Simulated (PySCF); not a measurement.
H$_{4}$BFGeO (SMILES O[B](F)[GeH3]), singlet, at a GFN2-xTB geometry; CASSCF(8,9)/STO-3G in PySCF.

Starting point, a job that works:

The PySCF input:
```python
from pyscf import gto, scf, mcscf
import numpy

mol = gto.M(
    atom='''
B     0.002356   -0.848642    0.566504
F    -0.934482   -1.793674    0.426280
Ge   -0.004712    0.827441   -0.552945
H     0.144868    0.594583   -2.020200
H    -1.260646    1.630297   -0.468675
H     1.082758    1.785482   -0.211062
O     0.954917   -1.032875    1.466931
H     0.943033   -1.839194    1.989707
''',
    basis='sto-3g',
    charge=0,
    spin=0,
    verbose=4,
)

mf = scf.RHF(mol)
mf.kernel()
mc = mcscf.CASSCF(mf, 9, 8)
mc.fix_spin_(ss=0.0)
mc.kernel()
occ = numpy.linalg.eigvalsh(mc.fcisolver.make_rdm1(mc.ci, mc.ncas, mc.nelecas))[::-1]
ss = mc.fcisolver.spin_square(mc.ci, mc.ncas, mc.nelecas)[0]
print('natural occupations', occ.round(4), ' <S^2>', round(ss, 4))
```

It converges to -2250.51249 Eh.

Edit:
```diff
 mf.kernel()
-mc = mcscf.CASSCF(mf, 9, 8)
+mc = mcscf.CASSCF(mf, 38, 8)
 mc.fix_spin_(ss=0.0)
```

Problem. What happens when this is run?

Solution. The active space reaches past the basis. The run stops with an error: `AssertionError`.

Edit:
```diff
 mf.kernel()
-mc = mcscf.CASSCF(mf, 9, 8)
+mc = mcscf.CASSCF(mf, 8, 9)
 mc.fix_spin_(ss=0.0)
```

Problem. What happens when this is run?

Solution. The numbers of orbitals and electrons are swapped; PySCF takes orbitals first. The run stops with an error: `AssertionError`.
